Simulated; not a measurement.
Program: an electronic-structure code.

The input (input.yaml):

```yaml
crystal:
  periodic: [false, false, false]
  atoms:
    - { symbol: Si, position_ang: [-0.329393, -1.098222, -0.003128] }
    - { symbol: S, position_ang: [1.421116, 0.06329, 0.52434] }
    - { symbol: H, position_ang: [-0.120513, -1.451482, -1.434348] }
    - { symbol: H, position_ang: [-0.404244, -2.332736, 0.832798] }
    - { symbol: H, position_ang: [-1.567844, -0.287856, 0.17646] }
    - { symbol: H, position_ang: [0.443049, 1.898933, -0.576291] }
    - { symbol: Br, position_ang: [-0.425554, 2.815866, -1.279962] }
    - { symbol: H, position_ang: [0.983383, 0.392008, 1.760031] }
basis:
  gaussian: { orbitals: def2-SVP }
hamiltonian:
  xc: pbe0
  dispersion: d4
neb:
  order_check: false
  images: 5
  f_tol: 0.05
  max_iterations: 8
  initial_path: linear
  final_atoms:
    - { symbol: Si, position_ang: [-1.09973014, -0.69032278, -0.4348976] }
    - { symbol: S, position_ang: [2.28531219, 0.43236981, 0.5634232] }
    - { symbol: H, position_ang: [-0.048422, -1.1596606, -1.37327514] }
    - { symbol: H, position_ang: [-0.78492523, -1.04057137, 0.9747379] }
    - { symbol: H, position_ang: [-2.42334309, -1.25859867, -0.81691143] }
    - { symbol: H, position_ang: [1.62417556, 1.42947217, -0.06291139] }
    - { symbol: Br, position_ang: [-1.28544942, 1.53522345, -0.6027867] }
    - { symbol: H, position_ang: [1.73238213, 0.75188899, 1.75252115] }
  optimiser: cg
```

Run as:

```bash
$ dft run input.yaml --threads 2 --pin off --max-ram 3072MiB --backend cpu --events-out ev --progress --plain --runs-dir out
```

Problem. What does the program answer?

Solution. The program refused the input.

```
Error: YAML parse error: error: line 32 column 14: unknown variant `cg`, expected one of quadratic_models, fire, lbfgs
  --> <input>:32:14
   |
30 |     - { symbol: Br, position_ang: [-1.28544942, 1.53522345, -0.6027867] }
31 |     - { symbol: H, position_ang: [1.73238213, 0.75188899, 1.75252115] }
32 |   optimiser: cg
   |              ^ unknown variant `cg`, expected one of quadratic_models, fire, lbfgs
```

Time and hardware: the PBE0-D4/def2-SVP path search behind this (8 atoms in its input) lasted 0.02 s of wall time on 2 threads of Intel Xeon 6975P-C (Granite Rapids). The host was shared, and the program was a development build.
